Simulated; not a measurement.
Results of a calculation; reference values are marked as such.
Species: Hs III. Configuration: [Rn] 5f14 6d5 7s1 (the NIST ground configuration).

Code: a radial shooting solver on a logarithmic mesh with Libxc functionals. Model: scalar-relativistic Kohn-Sham, PBE, spin-polarised, spherical densities, finite nucleus; open shells are filled with parallel spins first (spin-orbit coupling, left out, can overturn this in heavy ions); Fermi nuclear charge, rms radius 5.97 fm (estimated from 0.836 A^(1/3) + 0.57 fm).

Energy parts (hartree):
total: -42524.2774
kinetic: 54614.1561
electron-nucleus: -111764.1482
Hartree: 15261.6851
exchange-correlation: -635.9704

Orbitals (lengths in bohr, moments of r in powers of bohr; r(90%) holds 90 % of the orbital's charge):
| orbital | occ. | eigenvalue (hartree) | r(90%) |
|---|---|---|---|
| 1s up | 1 | -6399.672 | 0.0199 |
| 1s down | 1 | -6399.672 | 0.0199 |
| 2s up | 1 | -1280.204 | 0.0696 |
| 2s down | 1 | -1280.199 | 0.0696 |
| 2p up | 3 | -986.6164 | 0.0717 |
| 2p down | 3 | -986.6113 | 0.0717 |
| 3s up | 1 | -339.8900 | 0.169 |
| 3s down | 1 | -339.8879 | 0.169 |
| 3p up | 3 | -261.0956 | 0.185 |
| 3p down | 3 | -261.0935 | 0.185 |
| 3d up | 5 | -209.4075 | 0.175 |
| 3d down | 5 | -209.4036 | 0.175 |
| 4s up | 1 | -95.34745 | 0.350 |
| 4s down | 1 | -95.34280 | 0.350 |
| 4p up | 3 | -69.80588 | 0.392 |
| 4p down | 3 | -69.80163 | 0.392 |
| 4d up | 5 | -50.11523 | 0.413 |
| 4d down | 5 | -50.11016 | 0.413 |
| 4f up | 7 | -31.27274 | 0.408 |
| 4f down | 7 | -31.26793 | 0.408 |
| 5s up | 1 | -24.14912 | 0.685 |
| 5s down | 1 | -24.13805 | 0.686 |
| 5p up | 3 | -15.75412 | 0.793 |
| 5p down | 3 | -15.74451 | 0.793 |
| 5d up | 5 | -8.72765 | 0.920 |
| 5d down | 5 | -8.71799 | 0.919 |
| 6s up | 1 | -4.56797 | 1.45 |
| 6s down | 1 | -4.51868 | 1.44 |
| 6p up | 3 | -2.47081 | 1.85 |
| 6p down | 3 | -2.37376 | 1.83 |
| 5f up | 7 | -2.29117 | 1.23 |
| 5f down | 7 | -2.26752 | 1.21 |
| 7s up | 1 | -0.91874 | 3.51 |
| 6d up | 5 | -0.89565 | 2.80 |
| 7s down | 0 | -0.78254 | 3.58 |
| 6d down | 0 | -0.75476 | 2.83 |

The highest occupied level is 6d up at -24.372 eV. Summed over all electrons, <r^2> = 61.19 bohr^2, which gives a Langevin (diamagnetic) susceptibility term of -48.5 x 10^-6 cm^3/mol. The electron density at the nucleus is 2.821e+07 e/bohr^3 (large components only). The spin density at the nucleus is 1175 e/bohr^3 (1s 3, 2s -9, 3s 4, 4s 6, 5s 2, 6s -179, 7s 1347).

Cost: the calculation behind this needed 0.38 s (wall time) on one thread (processor not recorded).
